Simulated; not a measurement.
Results of a calculation; reference values are marked as such.
Problem. Ionisation of Fm88+, [Ne] 3s2, to Fm89+, [Ne] 3s1, under several functionals. Dirac Kohn-Sham, spin-unpolarised, spherical densities, point nucleus; a radial shooting solver on a logarithmic mesh with Libxc functionals. Known Delta-SCF values: RPBE 14922.8 eV; AM05 14917.2 eV; XLYP 14927.0 eV. What does SOGGA give, and what is its highest occupied eigenvalue?

Solution. 14920.7 eV by Delta-SCF; the 3s1/2 eigenvalue is -14827.6 eV. NIST: 14800 eV (theoretical).

Beside tabulated values, note that spin-unpolarised runs miss the spin-polarisation part of the exchange energy of open shells.

Timing: 16 timed runs behind this took 0.04 to 0.05 s of wall time each (median 0.05 s), on one thread (processor not recorded).
